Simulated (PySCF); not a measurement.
PySCF job for CH6ClNSi3, SMILES [SiH3][Si@@H]1N=C[Si@@H]1Cl, PBE/def2-TZVP. Geometry: ωB97X-D3(BJ)/def2-SVP. The structure was generated by enumeration; whether it is a known compound was not checked.

```python
import numpy as np
from pyscf import gto, scf, dft, lo
from pyscf.data import radii
from pyscf.prop.polarizability import rks as pol

mol = gto.M(
    atom='''
    Si    2.37161924   -0.72400564    0.23289801
    Si    0.20872430   -1.36403800   -0.34331313
    N    -0.24000509   -0.64357084   -1.95144956
    C    -1.02073682    0.33768354   -1.65598111
    Si   -1.37140433    0.24080503    0.22323771
    Cl   -0.78797943    1.87830213    1.35424015
    H     2.58987368   -1.00416822    1.68270787
    H     2.48970944    0.74162965   -0.01117826
    H     3.39883488   -1.45153003   -0.56711770
    H    -0.03871121   -2.83043480   -0.25043263
    H    -1.38314480    1.01998292   -2.44820126
    H    -2.78160401   -0.06638059    0.58865658
    ''',
    basis='def2-TZVP',
    charge=0,
    spin=0,
    max_memory=1600,
    verbose=4,
)
mf = dft.RKS(mol, xc='pbe').density_fit(auxbasis='def2-universal-jkfit')
mf.grids.level = 3
mf.conv_tol = 1e-10
mf.max_cycle = 100
mf.kernel()
mf.analyze()

# [left out here: the lines that compute and print the populations, bond orders and multipoles]
```

Log of the run:

```
[...]
MO #218 energy= 4.09382451945438   occ= 0
MO #219 energy= 4.25392865092628   occ= 0
MO #220 energy= 4.44926922788451   occ= 0
MO #221 energy= 4.69006801514256   occ= 0
MO #222 energy= 4.74434730843315   occ= 0
MO #223 energy= 4.77805946611815   occ= 0
MO #224 energy= 4.9537018463841    occ= 0
MO #225 energy= 5.13018945621426   occ= 0
MO #226 energy= 5.18397697318832   occ= 0
MO #227 energy= 5.23942839806075   occ= 0
MO #228 energy= 5.30983651122419   occ= 0
MO #229 energy= 6.03226222014037   occ= 0
MO #230 energy= 6.04612409484597   occ= 0
MO #231 energy= 6.07246113775823   occ= 0
MO #232 energy= 6.07995322026344   occ= 0
MO #233 energy= 6.12235599811891   occ= 0
MO #234 energy= 6.2368440064596    occ= 0
MO #235 energy= 6.25413903977426   occ= 0
MO #236 energy= 6.37973336488949   occ= 0
MO #237 energy= 6.48833047709545   occ= 0
MO #238 energy= 10.3844770037978   occ= 0
MO #239 energy= 10.5406342795245   occ= 0
MO #240 energy= 10.5489335550465   occ= 0
MO #241 energy= 10.5824072359166   occ= 0
MO #242 energy= 10.7404058915544   occ= 0
MO #243 energy= 11.1436662865163   occ= 0
MO #244 energy= 22.0853623984807   occ= 0
MO #245 energy= 24.8024325292884   occ= 0
MO #246 energy= 31.6479174125721   occ= 0
 ** Mulliken pop on meta-lowdin orthogonal AOs  **
 ** Mulliken pop  **
pop of  0 Si 1s           1.99998
pop of  0 Si 2s           1.99955
pop of  0 Si 3s           1.13379
pop of  0 Si 4s           0.00317
pop of  0 Si 5s           0.00024
pop of  0 Si 2px          1.99978
pop of  0 Si 2py          1.99978
pop of  0 Si 2pz          1.99978
pop of  0 Si 3px          0.88609
pop of  0 Si 3py          0.87672
pop of  0 Si 3pz          0.87011
pop of  0 Si 4px          0.00749
pop of  0 Si 4py          0.00832
pop of  0 Si 4pz          0.00867
pop of  0 Si 5px          0.00039
pop of  0 Si 5py          0.00039
pop of  0 Si 5pz          0.00040
pop of  0 Si 6px          0.00005
pop of  0 Si 6py          0.00007
pop of  0 Si 6pz          0.00007
pop of  0 Si 3dxy         0.00338
pop of  0 Si 3dyz         0.00348
pop of  0 Si 3dz^2        0.00661
pop of  0 Si 3dxz         0.00290
pop of  0 Si 3dx2-y2      0.00608
pop of  0 Si 4dxy         0.00131
pop of  0 Si 4dyz         0.00037
pop of  0 Si 4dz^2        0.00161
pop of  0 Si 4dxz         0.00130
pop of  0 Si 4dx2-y2      0.00157
pop of  0 Si 4f-3         0.00096
pop of  0 Si 4f-2         0.00017
pop of  0 Si 4f-1         0.00023
pop of  0 Si 4f+0         0.00087
pop of  0 Si 4f+1         0.00032
pop of  0 Si 4f+2         0.00012
pop of  0 Si 4f+3         0.00025
pop of  1 Si 1s           1.99998
pop of  1 Si 2s           1.99958
pop of  1 Si 3s           1.14474
pop of  1 Si 4s           0.00448
pop of  1 Si 5s           0.00033
pop of  1 Si 2px          1.99979
pop of  1 Si 2py          1.99978
pop of  1 Si 2pz          1.99977
pop of  1 Si 3px          0.92464
pop of  1 Si 3py          0.88407
pop of  1 Si 3pz          0.62365
pop of  1 Si 4px          0.00633
pop of  1 Si 4py          0.00630
pop of  1 Si 4pz          0.00864
pop of  1 Si 5px          0.00038
pop of  1 Si 5py          0.00044
pop of  1 Si 5pz          0.00064
pop of  1 Si 6px          0.00004
pop of  1 Si 6py          0.00007
pop of  1 Si 6pz          0.00008
pop of  1 Si 3dxy         0.00518
pop of  1 Si 3dyz         0.00850
pop of  1 Si 3dz^2        0.00851
pop of  1 Si 3dxz         0.00723
pop of  1 Si 3dx2-y2      0.00683
pop of  1 Si 4dxy         0.00060
pop of  1 Si 4dyz         0.00068
pop of  1 Si 4dz^2        0.00250
pop of  1 Si 4dxz         0.00091
pop of  1 Si 4dx2-y2      0.00285
pop of  1 Si 4f-3         0.00125
pop of  1 Si 4f-2         0.00024
pop of  1 Si 4f-1         0.00039
pop of  1 Si 4f+0         0.00089
pop of  1 Si 4f+1         0.00026
pop of  1 Si 4f+2         0.00056
pop of  1 Si 4f+3         0.00075
pop of  2 N 1s            1.99989
pop of  2 N 2s            1.49928
pop of  2 N 3s            0.00829
pop of  2 N 4s            0.00126
pop of  2 N 5s            0.00009
pop of  2 N 2px           1.13223
pop of  2 N 2py           1.17449
pop of  2 N 2pz           1.54524
pop of  2 N 3px           0.00307
pop of  2 N 3py           0.00293
pop of  2 N 3pz           0.01044
pop of  2 N 4px           0.00042
pop of  2 N 4py           0.00044
pop of  2 N 4pz           0.00077
pop of  2 N 3dxy          0.00252
pop of  2 N 3dyz          0.00270
pop of  2 N 3dz^2         0.00405
pop of  2 N 3dxz          0.00250
pop of  2 N 3dx2-y2       0.00108
pop of  2 N 4dxy          0.00023
pop of  2 N 4dyz          0.00028
pop of  2 N 4dz^2         0.00042
pop of  2 N 4dxz          0.00030
pop of  2 N 4dx2-y2       0.00005
pop of  2 N 4f-3          0.00013
pop of  2 N 4f-2          0.00021
pop of  2 N 4f-1          0.00019
pop of  2 N 4f+0          0.00003
pop of  2 N 4f+1          0.00011
pop of  2 N 4f+2          0.00002
pop of  2 N 4f+3          0.00028
pop of  3 C 1s            1.99986
pop of  3 C 2s            1.10010
pop of  3 C 3s            0.00552
pop of  3 C 4s            0.00157
pop of  3 C 5s            0.00023
pop of  3 C 2px           0.91859
pop of  3 C 2py           0.96256
pop of  3 C 2pz           1.14422
pop of  3 C 3px           0.00361
pop of  3 C 3py           0.00405
pop of  3 C 3pz           0.00473
pop of  3 C 4px           0.00105
pop of  3 C 4py           0.00157
pop of  3 C 4pz           0.00092
pop of  3 C 3dxy          0.00248
pop of  3 C 3dyz          0.00296
pop of  3 C 3dz^2         0.00239
pop of  3 C 3dxz          0.00168
pop of  3 C 3dx2-y2       0.00259
pop of  3 C 4dxy          0.00018
pop of  3 C 4dyz          0.00057
pop of  3 C 4dz^2         0.00040
pop of  3 C 4dxz          0.00046
pop of  3 C 4dx2-y2       0.00007
pop of  3 C 4f-3          0.00028
pop of  3 C 4f-2          0.00058
pop of  3 C 4f-1          0.00039
pop of  3 C 4f+0          0.00035
pop of  3 C 4f+1          0.00028
pop of  3 C 4f+2          0.00021
pop of  3 C 4f+3          0.00056
pop of  4 Si 1s           1.99998
pop of  4 Si 2s           1.99957
pop of  4 Si 3s           1.15347
pop of  4 Si 4s           0.00627
pop of  4 Si 5s           0.00033
pop of  4 Si 2px          1.99979
pop of  4 Si 2py          1.99978
pop of  4 Si 2pz          1.99978
pop of  4 Si 3px          0.89829
pop of  4 Si 3py          0.70427
pop of  4 Si 3pz          0.68414
pop of  4 Si 4px          0.00773
pop of  4 Si 4py          0.01001
pop of  4 Si 4pz          0.00822
pop of  4 Si 5px          0.00048
pop of  4 Si 5py          0.00037
pop of  4 Si 5pz          0.00077
pop of  4 Si 6px          0.00007
pop of  4 Si 6py          0.00004
pop of  4 Si 6pz          0.00009
pop of  4 Si 3dxy         0.01022
pop of  4 Si 3dyz         0.00889
pop of  4 Si 3dz^2        0.01116
pop of  4 Si 3dxz         0.00675
pop of  4 Si 3dx2-y2      0.00627
pop of  4 Si 4dxy         0.00085
pop of  4 Si 4dyz         0.00185
pop of  4 Si 4dz^2        0.00231
pop of  4 Si 4dxz         0.00073
pop of  4 Si 4dx2-y2      0.00280
pop of  4 Si 4f-3         0.00060
pop of  4 Si 4f-2         0.00088
pop of  4 Si 4f-1         0.00112
pop of  4 Si 4f+0         0.00087
pop of  4 Si 4f+1         0.00018
pop of  4 Si 4f+2         0.00084
pop of  4 Si 4f+3         0.00067
pop of  5 Cl 1s           1.99999
pop of  5 Cl 2s           1.99963
pop of  5 Cl 3s           1.86508
pop of  5 Cl 4s           0.00129
pop of  5 Cl 5s           0.00021
pop of  5 Cl 2px          1.99989
pop of  5 Cl 2py          1.99988
pop of  5 Cl 2pz          1.99989
pop of  5 Cl 3px          1.89880
pop of  5 Cl 3py          1.67862
pop of  5 Cl 3pz          1.80329
pop of  5 Cl 4px          0.00212
pop of  5 Cl 4py          0.00194
pop of  5 Cl 4pz          0.00169
pop of  5 Cl 5px          0.00017
pop of  5 Cl 5py          0.00031
pop of  5 Cl 5pz          0.00022
pop of  5 Cl 6px          0.00016
pop of  5 Cl 6py          0.00010
pop of  5 Cl 6pz          0.00010
pop of  5 Cl 3dxy         0.00335
pop of  5 Cl 3dyz         0.00664
pop of  5 Cl 3dz^2        0.00244
pop of  5 Cl 3dxz         0.00179
pop of  5 Cl 3dx2-y2      0.00397
pop of  5 Cl 4dxy         0.00026
pop of  5 Cl 4dyz         0.00037
pop of  5 Cl 4dz^2        0.00019
pop of  5 Cl 4dxz         0.00020
pop of  5 Cl 4dx2-y2      0.00029
pop of  5 Cl 4f-3         0.00017
pop of  5 Cl 4f-2         0.00029
pop of  5 Cl 4f-1         0.00026
pop of  5 Cl 4f+0         0.00018
pop of  5 Cl 4f+1         0.00005
pop of  5 Cl 4f+2         0.00035
pop of  5 Cl 4f+3         0.00022
pop of  6 H 1s            1.04659
pop of  6 H 2s            0.00328
pop of  6 H 3s            0.00047
pop of  6 H 2px           0.00009
pop of  6 H 2py           0.00010
pop of  6 H 2pz           0.00288
pop of  7 H 1s            1.04270
pop of  7 H 2s            0.00359
pop of  7 H 3s            0.00046
pop of  7 H 2px           0.00004
pop of  7 H 2py           0.00297
pop of  7 H 2pz           0.00009
pop of  8 H 1s            1.04531
pop of  8 H 2s            0.00349
pop of  8 H 3s            0.00043
pop of  8 H 2px           0.00145
pop of  8 H 2py           0.00072
pop of  8 H 2pz           0.00089
pop of  9 H 1s            1.05026
pop of  9 H 2s            0.00397
pop of  9 H 3s            0.00066
pop of  9 H 2px           0.00013
pop of  9 H 2py           0.00303
pop of  9 H 2pz           0.00006
pop of  10 H 1s           0.87129
pop of  10 H 2s           0.00513
pop of  10 H 3s           0.00313
pop of  10 H 2px          0.00013
pop of  10 H 2py          0.00034
pop of  10 H 2pz          0.00073
pop of  11 H 1s           1.05475
pop of  11 H 2s           0.00433
pop of  11 H 3s           0.00090
pop of  11 H 2px          0.00301
pop of  11 H 2py          0.00019
pop of  11 H 2pz          0.00037
 [note: PySCF takes these on meta-Lowdin orbitals]
 ** Mulliken atomic charges  **
charge of    0Si =      0.17365
charge of    1Si =      0.34817
charge of    2N =     -0.39395
charge of    3C =     -0.16503
charge of    4Si =      0.46953
charge of    5Cl =     -0.27441
charge of    6H =     -0.05342
charge of    7H =     -0.04985
charge of    8H =     -0.05228
charge of    9H =     -0.05811
charge of   10H =      0.11926
charge of   11H =     -0.06356
Dipole moment(X, Y, Z, Debye): -0.44852, -0.53754,  0.43266
Mulliken charges [ 0.0252  0.1721 -0.2062 -0.0874  0.2259 -0.2183 -0.0082  0.0018 -0.0052
 -0.011   0.1144 -0.003 ] spin [0. 0. 0. 0. 0. 0. 0. 0. 0. 0. 0. 0.]
lowdin charges [ 0.1126  0.075   0.0181 -0.3317 -0.1024  0.2177 -0.0205 -0.0165 -0.0233
 -0.0204  0.1155 -0.0241] spin [0. 0. 0. 0. 0. 0. 0. 0. 0. 0. 0. 0.]
meta_lowdin charges [ 0.1737  0.3482 -0.3939 -0.165   0.4695 -0.2744 -0.0534 -0.0499 -0.0523
 -0.0581  0.1193 -0.0636] spin [0. 0. 0. 0. 0. 0. 0. 0. 0. 0. 0. 0.]
IAO charges [ 0.2608  0.4191 -0.4691 -0.2213  0.5671 -0.295  -0.0812 -0.0767 -0.0787
 -0.0821  0.1475 -0.0905] spin [0. 0. 0. 0. 0. 0. 0. 0. 0. 0. 0. 0.]
bond order Si1-Si2: Mayer 0.942, Wiberg (Lowdin) 1.141
bond order Si2-N3: Mayer 0.987, Wiberg (Lowdin) 1.172
bond order Si2-C4: Mayer 0.086, Wiberg (Lowdin) 0.464
bond order N3-C4: Mayer 1.853, Wiberg (Lowdin) 2.293
bond order Si1-Si5: Mayer 0.031, Wiberg (Lowdin) 0.103
bond order Si2-Si5: Mayer 0.910, Wiberg (Lowdin) 1.019
bond order N3-Si5: Mayer 0.119, Wiberg (Lowdin) 0.357
bond order C4-Si5: Mayer 0.912, Wiberg (Lowdin) 1.096
bond order Si5-Cl6: Mayer 1.139, Wiberg (Lowdin) 1.830
bond order Si1-H7: Mayer 0.933, Wiberg (Lowdin) 0.952
bond order Si1-H8: Mayer 0.937, Wiberg (Lowdin) 0.949
bond order Si1-H9: Mayer 0.934, Wiberg (Lowdin) 0.954
bond order Si2-H10: Mayer 0.908, Wiberg (Lowdin) 0.909
bond order C4-H11: Mayer 0.898, Wiberg (Lowdin) 0.886
bond order Si5-H12: Mayer 0.893, Wiberg (Lowdin) 0.911
dipole / D [-0.4485 -0.5375  0.4327] traceless quadrupole (Buckingham) / D A [[ 4.2208 -0.4429  2.7586]
 [-0.4429  0.7398 -6.1039]
 [ 2.7586 -6.1039 -4.9606]]
ESP charges [-0.0289  0.4422 -0.4976  0.2706 -0.1145 -0.0953 -0.0165  0.0077  0.0051
 -0.0662  0.0536  0.0398]
Isotropic polarizability 115.291207422
Polarizability anisotropy 21.0504151483
 [note: in bohr^3; PySCF forms this from the diagonal elements only, so it depends on the axes. The off-diagonal elements (xy -15.71, xz 2.52, yz 8.85) make the true, rotation-invariant anisotropy considerably larger]
```

The calculation finished and met its thresholds.
